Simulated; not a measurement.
InMe3 (C₃H₉In). Total charge 0; singlet. Geometry PBE-D4/def2-SVP, basis def2-TZVP.

```xyz
13

C     1.308   -0.989    1.456
C     0.867    1.243   -1.586
C    -2.175   -0.260    0.126
In    0.000   -0.005   -0.004
H     0.739   -1.625    2.161
H     1.863   -0.222    2.035
H     2.057   -1.615    0.930
H     0.523    2.291   -1.463
H     0.518    0.892   -2.579
H     1.974    1.227   -1.567
H    -2.704    0.259   -0.697
H    -2.540    0.141    1.094
H    -2.430   -1.339    0.095
```

| run | HOMO (eV) | LUMO (eV) |
| --- | --- | --- |
| A | -5.71 | -1.61 |
| B | -8.29 | -0.14 |
| C | -6.07 | -1.35 |
| D | -5.86 | -1.63 |
| E | -6.99 | -0.90 |

In the def2 sets In takes a core potential; there is no spin–orbit coupling.

Question: The runs used BLYP, CAM-B3LYP, PBE, PBE0, r2SCAN. Estimate which is which.

Answer: A BLYP (0 % exact exchange); B CAM-B3LYP (range-separated); C r2SCAN (0 % exact exchange); D PBE (0 % exact exchange); E PBE0 (25 % exact exchange). Exact exchange lowers occupied and raises empty levels; among semilocal functionals meta-GGAs tend to open the gap a little, and such runs are hard to tell apart. The gap grows from 4.10 eV (BLYP) to 8.15 eV (CAM-B3LYP).

Timing: 5 timed runs behind this (inputs of 13 atoms) took 2.3 to 3.4 s of wall time each (median 3 s), on 2 threads of Intel Xeon Platinum 8488C. Among them: PBE-D4/def2-TZVP single point, 2.6 s. Launch command: `dft run in.yaml --threads 2 --pin off --events-out ev --progress --plain --max-ram 4352MiB`. The hosts were shared, so the times are rough. The program was a development build.
